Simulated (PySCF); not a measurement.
Job file and geometry (Å, from GFN2-xTB) of an NMR shielding run on SMILES [GeH3][O][C@@H]1[C@H](COC)[SiH2]1, C₄H₁₂GeO₂Si, PySCF 2.14.0, density-fitted response routines, GIAO PBE0/pcSseg-1 NMR shielding, non-relativistic, gas phase; density fitting, a coarse starting grid and PySCF grid level 2 are the driver's defaults:

```
$ OMP_NUM_THREADS=1 python probes_run.py task.json out

{"job": {"kind": "nmr", "xc": "PBE0", "basis": "pcSseg-1"}, "charge": 0, "multiplicity": 1}
C     -0.854814     0.334273     2.238637
O     -0.049341     0.403533     1.092242
C     -0.751301     0.833027    -0.061326
C      0.248306     1.173738    -1.127732
Si    -0.081618     0.853193    -2.960352
C      1.079377     0.020652    -1.718125
O      0.819886    -1.292267    -1.354514
Ge     0.844065    -2.085336     0.212230
H     -1.689151    -0.364825     2.101521
H     -1.257548     1.323204     2.489604
H     -0.220148    -0.019571     3.048550
H     -1.428077     0.032458    -0.398592
H     -1.361978     1.714620     0.186368
H      0.862196     2.022528    -0.842335
H     -1.320628     0.175067    -3.284666
H      0.461171     1.814382    -3.901504
H      2.147125     0.231210    -1.759390
H     -0.550155    -2.194616     0.767776
H      1.260076    -3.458293    -0.241705
H      1.837409    -1.506297     1.169896
```

Q: What does the program print?

A: 
```
coarse grid: 74576 points
cycle   1  E = -2675.3400198662  dE =  3.628e-01  |g| = 1.186e+00  |ddm| = 4.094e+00
cycle   2  E = -2675.0350657344  dE =  3.050e-01  |g| = 1.695e+00  |ddm| = 2.261e+00
cycle   3  E = -2675.4975864219  dE = -4.625e-01  |g| = 2.834e-01  |ddm| = 1.748e+00
cycle   4  E = -2675.5113951031  dE = -1.381e-02  |g| = 8.071e-02  |ddm| = 2.799e-01
cycle   5  E = -2675.5122117329  dE = -8.166e-04  |g| = 2.075e-02  |ddm| = 7.615e-02
cycle   6  E = -2675.5122839646  dE = -7.223e-05  |g| = 8.070e-03  |ddm| = 2.176e-02
cycle   7  E = -2675.5122942463  dE = -1.028e-05  |g| = 8.733e-04  |ddm| = 6.100e-03
cycle   8  E = -2675.5122943942  dE = -1.480e-07  |g| = 4.309e-04  |ddm| = 1.379e-03
final grid: 156680 points
cycle   9  E = -2675.5124052787  dE = -7.199e-08  |g| = 5.760e-04  |ddm| = 2.117e-03
cycle  10  E = -2675.5124052047  dE =  7.400e-08  |g| = 8.026e-04  |ddm| = 1.175e-03
cycle  11  E = -2675.5124053569  dE = -1.522e-07  |g| = 4.449e-05  |ddm| = 6.955e-04
cycle  12  E = -2675.5124053574  dE = -4.334e-10  |g| = 1.116e-05  |ddm| = 5.179e-05
converged SCF energy = -2675.5124053574

GIAO shielding tensors (ppm)
atom      isotropic    diamagn.    paramagn.     s11        s22        s33       span
  0 C      128.483     244.451    -115.969     98.966    103.002    183.480     84.514
  1 O      292.952     401.321    -108.368    262.462    297.130    319.265     56.803
  2 C      114.351     246.212    -131.861     72.281     99.959    170.813     98.531
  3 C      165.295     253.078     -87.782    136.233    162.028    197.625     61.393
  4 Si     489.342     881.293    -391.951    396.903    400.876    670.248    273.345
  5 C      125.099     244.104    -119.004     75.140    104.704    195.453    120.313
  6 O      347.348     400.969     -53.621    308.934    349.371    383.739     74.806
  7 Ge    1406.170    2756.406   -1350.236   1292.728   1305.402   1620.381    327.653
  8 H       28.604      30.133      -1.529     24.474     26.557     34.780     10.306
  9 H       28.340      29.000      -0.660     24.159     25.793     35.068     10.910
 10 H       28.096      29.757      -1.661     23.738     25.458     35.092     11.354
 11 H       28.345      33.373      -5.028     24.503     29.178     31.354      6.851
 12 H       27.842      31.053      -3.212     22.284     28.483     32.758     10.474
 13 H       30.172      32.383      -2.210     24.762     27.346     38.409     13.647
 14 H       29.139      30.942      -1.804     23.680     28.644     35.092     11.412
 15 H       29.145      30.194      -1.050     23.791     25.827     37.817     14.026
 16 H       27.253      29.881      -2.628     21.669     26.673     33.418     11.748
 17 H       27.220      31.408      -4.188     20.540     24.755     36.366     15.826
 18 H       27.095      28.888      -1.794     19.419     22.666     39.199     19.780
 19 H       26.750      30.550      -3.800     20.379     23.439     36.432     16.053
```

Relativistic effects, spin–orbit coupling among them, are left out; they matter for Ge and for the light atoms bonded to it.

Size and cost of the density-fitted run: 227 basis functions, 100 s wall time on 1 thread of an Arm Neoverse N1, shared host; peak memory 0.96 GiB.
